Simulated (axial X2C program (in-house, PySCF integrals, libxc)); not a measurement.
## A run on MtF⁻ that gave no curve

A calculation with an in-house relativistic program for diatomic molecules was to scan the bond of MtF⁻, spin-free and two-component.

Input:
```json
{
 "zs": [
  109,
  9
 ],
 "q": -1,
 "bas": [
  "dyall-av3z",
  "dyall-av3z"
 ],
 "levels": [
  "PBE0",
  "HF",
  "BHandHLYP",
  "M06"
 ],
 "cc": false,
 "r0": 1.93,
 "npts": 10,
 "nst": 2,
 "ntry": 6
}
```
```bash
python so2c.py task.json out
```

Keys: zs atomic numbers; q charge; bas basis sets; levels methods; cc coupled cluster on or off; r0 starting distance in Å; npts points on the curve; nst determinants followed; ntry starts of the search. HF also brings MP2.

Outcome:

It hit its time limit before the bond scan began.
